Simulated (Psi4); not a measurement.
CH2Cl5Si2, charge +1, singlet, at the geometry of the source list (a state made from the parent by changing its charge); R2SCAN/def2-SVP run with Psi4.

The Psi4 input:
```
memory 2 GB

molecule mol {
1 1
  Cl    3.383100   -0.915500   -0.534400
  Si    1.770200    0.152800   -0.251900
  Cl    1.908900    2.093400   -0.329600
  C     0.153500   -0.733700    0.067800
  Si   -1.526800    0.316900    0.167800
  Cl   -1.216500    1.702600    1.582400
  Cl   -2.973600   -0.963500    0.642600
  Cl   -1.746700    1.138900   -1.646200
  H     0.015000   -1.497300   -0.702000
  H     0.232700   -1.294700    1.003500
}

set basis def2-svp
set reference uks

energy('r2scan')
print_variables()
```

It wrote (shortened):

```
   => Loading Basis Set <=

    Name: DEF2-SVP
    Role: ORBITAL
    Keyword: BASIS

         ---------------------------------------------------------
                                   SCF
               by Justin Turney, Rob Parrish, Andy Simmonett
                          and Daniel G. A. Smith
                              UKS Reference
         ---------------------------------------------------------

  ==> Geometry <==

    Molecular point group: c1
    Full point group: C1

    Geometry (in Angstrom), charge = 1, multiplicity = 1:

       Center              X                  Y                   Z               Mass
    ------------   -----------------  -----------------  -----------------  -----------------
         CL           3.438843164378    -1.358219514284    -0.488616148800    34.968852682000
         SI           1.825943164378    -0.289919514284    -0.206116148800    27.976926534650
         CL           1.964643164378     1.650680485716    -0.283816148800    34.968852682000
         C            0.209243164378    -1.176419514284     0.113583851200    12.000000000000
         SI          -1.471056835622    -0.125819514284     0.213583851200    27.976926534650
         CL          -1.160756835622     1.259880485716     1.628183851200    34.968852682000
         CL          -2.917856835622    -1.406219514284     0.688383851200    34.968852682000
         CL          -1.690956835622     0.696180485716    -1.600416148800    34.968852682000
         H            0.070743164378    -1.940019514284    -0.656216148800     1.007825032230
         H            0.288443164378    -1.737419514284     1.049283851200     1.007825032230

  Running in c1 symmetry.

  Rotational constants: A =      0.03233  B =      0.01238  C =      0.01127 [cm^-1]
  Rotational constants: A =    969.20611  B =    371.04064  C =    337.90485 [MHz]
  Nuclear repulsion = 1036.036936577812412

  Charge       = 1
  Multiplicity = 1
  Electrons    = 120
  Nalpha       = 60
  Nbeta        = 60

  ==> Algorithm <==

  SCF Algorithm Type is DF.
  DIIS enabled.
  MOM disabled.
  Fractional occupation disabled.
  Guess Type is SAD.
  Energy threshold   = 1.00e-06
  Density threshold  = 1.00e-06
  Integral threshold = 1.00e-12

  ==> Primary Basis <==

  Basis Set: DEF2-SVP
    Blend: DEF2-SVP
    Number of shells: 68
    Number of basis functions: 150
    Number of Cartesian functions: 158
    Spherical Harmonics?: true
    Max angular momentum: 2

  ==> DFT Potential <==

   => LibXC <=

    Version 7.1.2
    S. Lehtola, C. Steigemann, M. J. T. Oliveira, and M. A. L. Marques,  SoftwareX 7, 1–5 (2018) (10.1016/j.softx.2017.11.002)

   => Composite Functional: R2SCAN <=

    r2SCAN Meta-GGA XC Functional  (0.1021/acs.jpclett.0c02405)
    J. W. Furness, A. D. Kaplan, J. Ning, J. P. Perdew, J. Sun  J. Phys. Chem. Lett.  11, 8208–8215, 2020

    Deriv               =              1
    GGA                 =           TRUE
    Meta                =           TRUE

    Exchange Hybrid     =          FALSE
    MP2 Hybrid          =          FALSE

   => Exchange Functionals <=

    1.0000   XC_MGGA_X_R2SCAN

   => Correlation Functionals <=

    1.0000   XC_MGGA_C_R2SCAN

   => LibXC Density Thresholds  <==

    XC_MGGA_C_R2SCAN:  1.00E-15
    XC_MGGA_X_R2SCAN:  1.00E-11

   => Molecular Quadrature <=

    Radial Scheme          =       TREUTLER
    Pruning Scheme         =           NONE
    Nuclear Scheme         =       TREUTLER

    Blocking Scheme        =         OCTREE
    BS radius alpha        =              1
    Pruning alpha          =              1
    Radial Points          =             75
    Spherical Points       =            302
    Total Points           =         207712
    Total Blocks           =           1611
    Max Points             =            256
    Max Functions          =            125
    Weights Tolerance      =       1.00E-15

   => Loading Basis Set <=

    Name: (DEF2-SVP AUX)
    Role: JKFIT
    Keyword: DF_BASIS_SCF

  ==> Integral Setup <==

  SCF_SUBTYPE=INCORE selected. In-core MEM_DF algorithm will be used.
  Using in-core AOs.

  ==> MemDFJK: Density-Fitted J/K Matrices <==

    J tasked:                   Yes
    K tasked:                    No
    wK tasked:                   No
    Algorithm:                 Core
    Schwarz Cutoff:           1E-12
    Mask sparsity (%):      12.9600
    Fitting Condition:        1E-10

   => Auxiliary Basis Set <=

  Basis Set: (DEF2-SVP AUX)
    Blend: DEF2-UNIVERSAL-JKFIT
    Number of shells: 303
    Number of basis functions: 1007
    Number of Cartesian functions: 1214
    Spherical Harmonics?: true
    Max angular momentum: 4

  Minimum eigenvalue in the overlap matrix is 7.3472921305E-03.
  Reciprocal condition number of the overlap matrix is 1.4068487837E-03.
    Using symmetric orthogonalization.

  ==> Pre-Iterations <==

  SCF Guess: Superposition of Atomic Densities via on-the-fly atomic UHF (no occupation information).

   -------------------------
    Irrep   Nso     Nmo
   -------------------------
     A        150     150
   -------------------------
    Total     150     150
   -------------------------

  ==> Iterations <==

                           Total Energy        Delta E     RMS |[F,P]|

   @DF-UKS iter SAD: -2918.69387003528936   -2.91869e+03   0.00000e+00
   @DF-UKS iter   1: -2917.85275842738565    8.41112e-01   4.66881e-03 ADIIS/DIIS
   @DF-UKS iter   2: -2917.38514677296735    4.67612e-01   6.74602e-03 ADIIS/DIIS
   @DF-UKS iter   3: -2918.08950223641932   -7.04355e-01   1.23503e-03 ADIIS/DIIS
   @DF-UKS iter   4: -2918.10846913624391   -1.89669e-02   5.13197e-04 ADIIS/DIIS
   @DF-UKS iter   5: -2918.11118948258354   -2.72035e-03   2.15847e-04 ADIIS/DIIS
   @DF-UKS iter   6: -2918.11180900392128   -6.19521e-04   3.07063e-05 DIIS
   @DF-UKS iter   7: -2918.11181923712411   -1.02332e-05   1.58576e-05 DIIS
   @DF-UKS iter   8: -2918.11182255338917   -3.31627e-06   2.24031e-06 DIIS
   @DF-UKS iter   9: -2918.11182261049271   -5.71035e-08   8.35209e-07 DIIS
  Energy and wave function converged.

  ==> Post-Iterations <==

   Electrons on quadrature grid:
      Nalpha   =   59.9999859744 ; deviation = -1.403e-05
      Nbeta    =   59.9999859744 ; deviation = -1.403e-05
      Ntotal   =  119.9999719488 ; deviation = -2.805e-05

   @Spin Contamination Metric:  -6.394884622E-14
   @S^2 Expected:                0.000000000E+00
   @S^2 Observed:               -6.394884622E-14
   @S   Expected:                0.000000000E+00
   @S   Observed:                0.000000000E+00

    Orbital Energies [Eh]
    ---------------------

    Alpha Occupied:

[...]
    Alpha Virtual:

[...]
    Beta Occupied:

[...]
    Beta Virtual:

[...]
    Final Occupation by Irrep:
              A
    DOCC [    60 ]
    SOCC [     0 ]
    NA   [    60 ]
    NB   [    60 ]

  @DF-UKS Final Energy: -2918.11182261049271

   => Energetics <=

    Nuclear Repulsion Energy =           1036.0369365778124120
    One-Electron Energy =               -6075.8125490374641231
    Two-Electron Energy =                2310.5853890634652998
    DFT Exchange-Correlation Energy =    -188.9215992143064682
    Empirical Dispersion Energy =           0.0000000000000000
    VV10 Nonlocal Energy =                  0.0000000000000000
    Total Energy =                      -2918.1118226104927089

  UHF NO Occupations:
  HONO-2 :   58  A 2.0000000
  HONO-1 :   59  A 2.0000000
  HONO-0 :   60  A 2.0000000
  LUNO+0 :   61  A 0.0000000
  LUNO+1 :   62  A 0.0000000
  LUNO+2 :   63  A 0.0000000
  LUNO+3 :   64  A 0.0000000

Computation Completed

Properties will be evaluated at   0.000000,   0.000000,   0.000000 [a0]

Properties computed using the SCF density matrix

 Multipole Moments:

 ------------------------------------------------------------------------------------
     Multipole            Electronic (a.u.)      Nuclear  (a.u.)        Total (a.u.)
 ------------------------------------------------------------------------------------

 L = 1.  Multiply by 2.5417464519 to convert [e a0] to [Debye]
 Dipole X            :          1.6776517            0.6795888            2.3572405
 Dipole Y            :          3.3519396           -4.2276220           -0.8756824
 Dipole Z            :         -0.6195746            0.4201730           -0.1994016
 Magnitude           :                                                    2.5225311

 ------------------------------------------------------------------------------------

  Variable Map:
  ----------------------------------------------------------------------------
[...]
  Array Variable Map:
  ----------------------------------------------------------------------------
[...]
[...]
```
